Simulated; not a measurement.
Correlation energies from several functionals, in hartree. Species: K4+ [Ne] 3s2 3p3; Hs2+ [Rn] 5f14 6d5 7s1. Method: non-relativistic Kohn-Sham, PBE, spin-polarised, spherical densities, point nucleus; computed with a radial shooting solver on a logarithmic mesh with Libxc functionals. Every spin shell is full or empty, so the densities are truly spherical. Functionals are evaluated on that one density, not self-consistently.

| functional | K4+ | Hs2+ |
|---|---|---|
| PW92 | -1.2617 | -11.560 |
| VWN5 | -1.2682 | -11.605 |
| PZ | -1.2547 | -11.570 |
| PBE | -0.57326 | -6.9925 |
| PBEsol | -0.67496 | -7.7721 |
| LYP | -0.63292 | -5.8891 |
| PW91 | -0.63821 | -7.4766 |
| OP (B88) | -0.60547 | -5.8077 |
| SCAN | -0.57419 | -7.0475 |
| B95 | -0.69787 | -8.7544 |
| Tao-Mo | -0.52768 | -6.8685 |

Time and hardware: of two timed runs behind this, the shorter took 0.14 s of wall time and the longer 0.4 s, on one thread (processor not recorded).
